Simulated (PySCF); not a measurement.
# Cm⁶⁸⁺ (curium, charge +68) across methods

[Ar] 3d10, closed-shell 1S. Computed with PySCF 2.14 in an uncontracted even-tempered set (17 s from 21 bohr⁻², ratio 2.5; 13 p from 28 bohr⁻², ratio 2.5; 7 d from 28 bohr⁻², ratio 2.5; 4 f from 110 bohr⁻², ratio 2.7; 3 g from 170 bohr⁻², ratio 2.7), with the spin-free X2C one-electron Hamiltonian (Gaussian nucleus).

```tsv
method	E (hartree)	mean ε 3s (eV)	mean ε 3p (eV)	mean ε 3d (eV)	Σ⟨r²⟩ (bohr²)	⟨S²⟩
UHF	-26940.57758	-10613.2	-9397.2	-8373.4	0.3876	0.000
PBE0	-26944.13	-10491.9	-9299.3	-8299.3	0.3879	0.000
revPBE	-26945.98	-10451.4	-9266.1	-8273.9	0.3879	0.000
PBE	-26944.77	-10450.7	-9265.9	-8273.8	0.3880	0.000
LDA	-26926.19	-10442.8	-9262.7	-8272.6	0.3881	0.000
r2SCAN	-26944.61	-10478.4	-9285.2	-8283.1	0.3877	0.000
M06-L	-26943.56	-10485.2	-9288.7	-8285.1	0.3875	0.000
```

Spin-orbit coupling, which splits the p, d and f shells strongly at this Z, is absent.
